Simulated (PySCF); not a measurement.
## One change at a time: excitation energies

Method: TDDFT wB97X-D/def2-SVPD, vertical, gas phase, core orbitals frozen in the response, def2 core potentials past Kr (PySCF). Geometries: PBE0-D3(BJ)/def2-SVP; one conformer of each isolated species. Triplets are in the Tamm–Dancoff approximation. 'Strongest' means the level of largest summed f among the lowest 10 singlets; it needn't be the same kind of state in each. Atoms past krypton carry core potentials; spin–orbit coupling is left out.

Parent: SnH2MeCl (`[Cl][SnH2][CH3]`), with lowest singlet excitation energy 6.49 eV, oscillator strength of the strongest level 0.46, energy of the strongest computed level 8.44 eV, S1–T1 gap 0.40 eV. Its spectrum: 191 nm (f 0.022); 189 nm (f 0.023); 163 nm (f 0.028); 159 nm (f 0.002); 159 nm (f 0.016).

Shifts from the parent:

| change | SMILES | Δ S1 (eV) | Δ f (strongest) | Δ strongest (eV) | Δ S1−T1 (eV) |
| --- | --- | --- | --- | --- | --- |
| one ligand: Cl to OSiMe3 | [H][Sn]([H])([CH3])[O][Si](C)(C)C | +0.11 | -0.06 | -0.17 | -0.04 |
| one ligand: Cl to NMe2 | [H][Sn]([H])([CH3])[N](C)C | -1.27 | -0.38 | -0.53 | 0.00 |
| one ligand: Cl to OiPr | [H][Sn]([H])([CH3])[O]C(C)C | -0.33 | -0.33 | -1.42 | -0.01 |
| one ligand: Cl to tBu | [H][Sn]([H])([CH3])[C](C)(C)C | +0.32 | +0.08 | -1.03 | +0.26 |
| one ligand: Cl to OtBu | [H][Sn]([H])([CH3])[O]C(C)(C)C | -0.31 | -0.30 | -1.50 | +0.01 |
| one ligand: Cl to Br | [H][Sn]([H])([CH3])[Br] | -0.56 | +0.02 | -0.48 | 0.00 |
| one ligand: Cl to OAc1 | [H][Sn]([H])([CH3])[O]C(C)=O | -0.39 | -0.33 | -0.45 | +0.02 |
| one ligand: Cl to Et | [H][Sn]([H])([CH3])[CH2]C | +0.73 | -0.19 | -0.09 | +0.10 |

(1) Predict the same shifts for this change: one ligand: Cl to NHEt (`[H][Sn]([H])([CH3])[NH]CC`).

Answers

(1) Δ lowest singlet excitation energy -0.84 eV, Δ oscillator strength of the strongest level -0.33, Δ energy of the strongest computed level -0.54 eV, Δ S1–T1 gap +0.10 eV. Spectrum: 219 nm (f 0.031); 200 nm (f 0.008); 195 nm (f 0.032); 179 nm (f 0.033); 169 nm (f 0.027). S1 falls most with one ligand: Cl to NMe2 (-1.27 eV), and it rises most with one ligand: Cl to Et (+0.73 eV). S1 is simply the lowest singlet of each species and needn't be the same kind of state throughout. Over these 9 changes the shifts of S1 and of the HOMO–LUMO gap correlate with r = 0.82.

Lowest levels of each derivative:
- `[H][Sn]([H])([CH3])[O][Si](C)(C)C`: 6.60 eV (f 0.019); 6.91 eV (f 0.064); 7.43 eV (f 0.006)
- `[H][Sn]([H])([CH3])[N](C)C`: 5.22 eV (f 0.016); 5.73 eV (f 0.018); 6.03 eV (f 0.035)
- `[H][Sn]([H])([CH3])[NH]CC`: 5.65 eV (f 0.031); 6.18 eV (f 0.008); 6.34 eV (f 0.032)
- `[H][Sn]([H])([CH3])[O]C(C)C`: 6.16 eV (f 0.008); 7.01 eV (f 0.136); 7.04 eV (f 0.030)
- `[H][Sn]([H])([CH3])[C](C)(C)C`: 6.81 eV (f 0.011); 7.01 eV (f 0.009); 7.41 eV (f 0.547)
- `[H][Sn]([H])([CH3])[O]C(C)(C)C`: 6.18 eV (f 0.013); 6.93 eV (f 0.159); 7.10 eV (f 0.010)
- `[H][Sn]([H])([CH3])[Br]`: 5.93 eV (f 0.022); 5.95 eV (f 0.022); 7.31 eV (f 0.007)
- `[H][Sn]([H])([CH3])[O]C(C)=O`: 6.10 eV (f 0.000); 6.80 eV (f 0.026); 7.35 eV (f 0.003)
- `[H][Sn]([H])([CH3])[CH2]C`: 7.22 eV (f 0.026); 7.39 eV (f 0.021); 7.80 eV (f 0.094)

Time and hardware: 10 timed runs behind this (TDDFT wB97X-D/def2-SVPD; inputs of 8 to 21 atoms) needed 33 s to 7.5 min of wall time each (median 3.1 min), on one thread of AMD EPYC or Intel Xeon at 2.5 GHz (where recorded). Some hosts were shared, so the times are rough.
